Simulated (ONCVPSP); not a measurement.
Building the ONCV potential for Eu (Z = 63) (LDA (Perdew-Zunger), scalar-relativistic).

The input file (ONCVPSP 4.0.1):

```
# ATOM AND REFERENCE CONFIGURATION
# atsym  z   nc   nv     iexc    psfile
  Eu 63.00   10    3        3      upf
#
#   n    l    f
    1    0    2.00
    2    0    2.00
    2    1    6.00
    3    0    2.00
    3    1    6.00
    3    2   10.00
    4    0    2.00
    4    1    6.00
    4    2   10.00
    4    3    7.00
    5    0    2.00
    5    1    6.00
    6    0    1.50
#
# PSEUDOPOTENTIAL AND OPTIMIZATION
# lmax
    2
#
#   l,   rc,      ep,       ncon, nbas, qcut
    0    2.05    0.00    4    8    6.50
    1    2.30    0.00    4    9    4.70
    2    1.95    0.35    3    7    5.80
#
# LOCAL POTENTIAL
# lloc, lpopt,  rc(5),   dvloc0
    4    5    1.80    1.00
#
# VANDERBILT-KLEINMAN-BYLANDER PROJECTORs
# l, nproj, debl
    0    2    0.30
    1    1    3.20
    2    2    1.80
#
# MODEL CORE CHARGE
# icmod, fcfact, rcfact
    0    0.00    0.00
#
# LOG DERIVATIVE ANALYSIS
# epsh1, epsh2, depsh
   -3.00    5.00    0.02
#
# OUTPUT GRID
# rlmax, drl
    6.00    0.01
#
# TEST CONFIGURATIONS
# ncnf
    4
# nvcnf
#   n    l    f
    3
    5    0    2.00
    5    1    6.00
    6    0    2.00
#
    3
    5    0    2.00
    5    1    6.00
    6    0    1.00
#
    3
    5    0    2.00
    5    1    6.00
    6    0    0.00
#
    4
    5    0    2.00
    5    1    6.00
    6    0    1.00
    6    1    1.00
#
```

Command:

```bash
oncvpsp.x < Eu.dat > Eu.out
```

Output (shortened: citation, most of the input echo, consistency checks and plot data are left out):

```
[... start of the log left out ...]
   2   0       -0.227961       -0.186797     62.22

   2   1       -0.987838       -0.987833     57.04

   3   2       -0.162335       -0.142560     67.55

 Testing for highly-localized positive-energy ghosts
       l    <radius>/rc     E Basis Diag.   E Cutoff

       0        0.919918        5.579221     62.22  WARNING - GHOST(+)

Test configuration 0

   n   l     f        eae           eps        diff
   1   0  2.0000-1776.02630635
   2   0  2.0000 -291.77759329
   2   1  6.0000 -260.08762475
   3   0  2.0000  -64.27210761
   3   1  6.0000  -54.41020583
   3   2 10.0000  -41.19682398
   4   0  2.0000  -12.82790120
   4   1  6.0000   -9.58188660
   4   2 10.0000   -5.05954914
   4   3  7.0000   -0.21692275
   5   0  2.0000   -1.75681889   -1.75682296   -4.07D-06
   5   1  6.0000   -0.98783697   -0.98783790   -9.24D-07
   6   0  1.5000   -0.22796206   -0.22796074    1.33D-06

    Total energies and differences
      AE_ref= -1.08365919D+04  AE_tst= -1.08365919D+04  dif=  0.00D+00
      PS_ref= -3.07880053D+01  PS_tst= -3.07880053D+01  dif=  7.11D-15
      PSP excitation error= -7.11D-15

Test configuration 1

sratom123: lschfb convergence ERROR n,l,iter=   4   3   4
```

The run stopped because the all-electron bound-state solver failed for one shell.

The run took about 1.1 s on one core of a shared server CPU.
